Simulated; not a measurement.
The numbers below are computed, except where a source is named.
In2+, 47 electrons, occupied as [Kr] 4d8 5s1 4f2 (not the ground configuration).

Level of theory: scalar-relativistic Kohn-Sham, BP86, spin-unpolarised, spherical densities, point nucleus (a radial shooting solver on a logarithmic mesh with Libxc functionals).

Energy parts (hartree):
part                        energy
total                  -5878.86675
kinetic                 6127.92523
electron-nucleus      -14149.14168
Hartree                 2301.41068
exchange-correlation    -159.06097

Orbitals (lengths in bohr, moments of r in powers of bohr; <r^-3> diverges for s and p1/2; r(max) is where P^2 peaks):
orbital	occ.	eigenvalue (hartree)	<r>	<r^-3>	r(max)
1s	2	-1021.662	0.02971	-	0.01922
2s	2	-154.2654	0.1285	-	0.1086
2p	6	-138.6185	0.1122	4375	0.08691
3s	2	-30.47729	0.3485	-	0.3154
3p	6	-25.35375	0.3470	801.5	0.3087
3d	10	-17.40284	0.3241	110.1	0.2581
4s	2	-5.80771	0.8395	-	0.7667
4p	6	-4.25961	0.9058	145.2	0.8107
4d	8	-1.99843	1.092	14.11	0.9094
5s	1	-1.21950	2.108	-	1.892
5p	0	-0.87685	2.470	18.66	2.184
6s	0	-0.44697	4.573	-	4.364
4f	2	-0.28017	3.969	0.1261	3.447

The highest occupied level is 4f at -7.624 eV. The configuration is held as typed, so some empty levels lie below it. The density falls to 0.001 e/bohr^3 at r = 5.06 bohr.

Time and hardware: the run behind this took 0.15 s of wall time on one thread (processor not recorded).
